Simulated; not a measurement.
**Nudged elastic band run: BBrFH$_{4}$N**

input.yaml

```yaml
crystal:
  periodic: [false, false, false]
  atoms:
    - { symbol: B, position_ang: [0.056761, -0.419623, 0.197878] }
    - { symbol: "N", position_ang: [0.033387, -0.124839, 1.571759] }
    - { symbol: H, position_ang: [-0.812203, -0.216289, 2.120411] }
    - { symbol: H, position_ang: [0.882527, -0.072337, 2.12411] }
    - { symbol: F, position_ang: [1.229226, -0.465236, -0.428516] }
    - { symbol: H, position_ang: [-0.960779, -0.615131, -0.419272] }
    - { symbol: Br, position_ang: [-0.505756, 3.332955, 1.453006] }
    - { symbol: H, position_ang: [-0.253761, 1.914, 1.432024] }
basis:
  gaussian: { orbitals: def2-SVP }
hamiltonian:
  xc: pbe0
  dispersion: d4
neb:
  order_check: false
  images: 2
  f_tol: 0.03
  max_iterations: 60
  climbing: false
  final_atoms:
    - { symbol: B, position_ang: [-0.0747154, 0.45064613, 0.19161429] }
    - { symbol: "N", position_ang: [-0.03513114, 0.17397358, 1.8196101] }
    - { symbol: H, position_ang: [-0.74882709, -0.49260394, 2.11566131] }
    - { symbol: H, position_ang: [0.88626727, -0.20467486, 2.05255279] }
    - { symbol: F, position_ang: [1.15043528, 0.02608322, -0.25233183] }
    - { symbol: H, position_ang: [-1.03714539, -0.13663666, -0.26143951] }
    - { symbol: Br, position_ang: [-0.3050767, 2.46332033, 0.06080779] }
    - { symbol: H, position_ang: [-0.16640484, 1.05339221, 2.32492507] }
  initial_path:
    images:
      - { positions_ang: [[0.056761, -0.419623, 0.197878], [0.033387, -0.124839, 1.571759], [-0.812203, -0.216289, 2.120411], [0.882527, -0.072337, 2.12411], [1.229226, -0.465236, -0.428516], [-0.960779, -0.615131, -0.419272], [-0.505756, 3.332955, 1.453006], [-0.253761, 1.914, 1.432024]] }
      - { positions_ang: [[0.02247907, -0.17125268, 0.07998675], [0.00398521, -0.01353526, 1.80317231], [-0.8668655, -0.20389444, 2.34232292], [0.87004836, 0.1970115, 2.33688521], [1.17903597, -0.21258671, -0.56160728], [-1.00030503, -0.25010409, -0.52798814], [-0.35316364, 2.56997765, 0.91922883], [-0.18581246, 1.41788402, 1.6593994]] }
      - { positions_ang: [[-0.02134639, 0.11883703, 0.07789885], [-0.01885417, 0.08606894, 1.88578935], [-0.84574019, -0.29599942, 2.34073969], [0.87129512, 0.15289888, 2.3130328], [1.15277239, -0.04881364, -0.50287922], [-1.02576049, -0.09060597, -0.47537731], [-0.28627053, 2.28009943, 0.45516276], [-0.15669374, 1.13101475, 1.95703309]] }
      - { positions_ang: [[-0.0747154, 0.45064613, 0.19161429], [-0.03513114, 0.17397358, 1.8196101], [-0.74882709, -0.49260394, 2.11566131], [0.88626727, -0.20467486, 2.05255279], [1.15043528, 0.02608322, -0.25233183], [-1.03714539, -0.13663666, -0.26143951], [-0.3050767, 2.46332033, 0.06080779], [-0.16640484, 1.05339221, 2.32492507]] }
```

Launched with:

```bash
$ dft run input.yaml --threads 2 --pin off --max-ram 3072MiB --backend cpu --events-out ev --progress --plain --runs-dir out
```

Output, in part (warnings, iteration lines, the closing report on the highest movable image, with atoms numbered from 0):

```
NEB end point (image 0): max|allowed force component| = 2.889e-2 eV/Å (the criterion of neb.relax_end_points is 1.000e-2)
NEB end point (image 3): max|allowed force component| = 1.038e-2 eV/Å (the criterion of neb.relax_end_points is 1.000e-2)
NEB iter   1: max|band force component| = 5.551e0 eV/Å  barrier→ = 1.9467 eV  barrier← = 2.4488 eV  Δτ_max = 0.1925 Å  (102 SCF iters)
NEB iter   2: max|band force component| = 2.665e0 eV/Å  barrier→ = 0.6104 eV  barrier← = 1.1125 eV  Δτ_max = 0.2000 Å  (64 SCF iters)
NEB iter   3: max|band force component| = 6.806e0 eV/Å  barrier→ = 0.7392 eV  barrier← = 1.2413 eV  Δτ_max = 0.0981 Å  (63 SCF iters)
NEB iter   4: max|band force component| = 1.131e0 eV/Å  barrier→ = 0.3264 eV  barrier← = 0.8285 eV  Δτ_max = 0.0670 Å  (57 SCF iters)
NEB iter   5: max|band force component| = 6.339e-1 eV/Å  barrier→ = 0.3007 eV  barrier← = 0.8029 eV  Δτ_max = 0.1985 Å  (58 SCF iters)
NEB iter   6: max|band force component| = 1.202e0 eV/Å  barrier→ = 0.3756 eV  barrier← = 0.8777 eV  Δτ_max = 0.0912 Å  (57 SCF iters)
NEB iter   7: max|band force component| = 3.426e-1 eV/Å  barrier→ = 0.3294 eV  barrier← = 0.8315 eV  Δτ_max = 0.0156 Å  (57 SCF iters)
NEB iter   8: max|band force component| = 2.907e-1 eV/Å  barrier→ = 0.3219 eV  barrier← = 0.8240 eV  Δτ_max = 0.0545 Å  (60 SCF iters)
NEB iter   9: max|band force component| = 8.381e-2 eV/Å  barrier→ = 0.3445 eV  barrier← = 0.8466 eV  Δτ_max = 0.0265 Å  (61 SCF iters)
NEB iter  10: max|band force component| = 1.824e-1 eV/Å  barrier→ = 0.3358 eV  barrier← = 0.8379 eV  Δτ_max = 0.0132 Å  (61 SCF iters)
NEB iter  11: max|band force component| = 2.946e-2 eV/Å  barrier→ = 0.3355 eV  barrier← = 0.8376 eV  Δτ_max = 0.0000 Å  (107 SCF iters)
Total energy: -74971.65936210 eV, -2755.1576639414 hartree
Atom 0 at    -0.024664     0.108111     0.219941 Å, force    -0.085543     0.479290    -0.087625 eV/Å
Atom 1 at    -0.013365     0.142027     1.775055 Å, force    -0.018526     0.302953     0.085336 eV/Å
Atom 2 at    -0.795483    -0.320369     2.239558 Å, force     0.006200     0.002022    -0.064924 eV/Å
Atom 3 at     0.873269    -0.125927     2.207722 Å, force    -0.009988     0.036020    -0.079185 eV/Å
Atom 4 at     1.172310    -0.103570    -0.307639 Å, force    -0.009991     0.094019     0.054881 eV/Å
Atom 5 at    -1.022790    -0.277495    -0.328657 Å, force    -0.022540     0.125855     0.023734 eV/Å
Atom 6 at    -0.371330     2.658481     0.490046 Å, force     0.061228    -0.478489    -0.476105 eV/Å
Atom 7 at    -0.148545     1.252241     1.755375 Å, force     0.079161    -0.561670     0.543889 eV/Å
Dipole moment:     0.007146    -1.015548     0.886652 e Å
```

The run converged. No image climbed, so the highest image needn't sit at the top of the path. So few images can step over the top or miss a turn of the path. The orbitals stay closed-shell, which can raise the energy where a bond breaks towards radicals; this wasn't checked here.

Final band (atoms are numbered from 1 in the order of the input):

```csv
image,path coordinate (Å),energy (eV),Br7–H8 (Å),B1–Br7 (Å),N2–H8 (Å)
0,0.00,0.00,1.44,4.00,2.06
1,0.90,0.07,1.45,3.34,1.93
2,1.81,0.34,1.90,2.59,1.12
3,2.71,-0.50,2.67,2.03,1.02
```

The run took 52 s on 2 threads of Arm Neoverse V1, with other jobs on the host, peak memory 0.2 GiB.
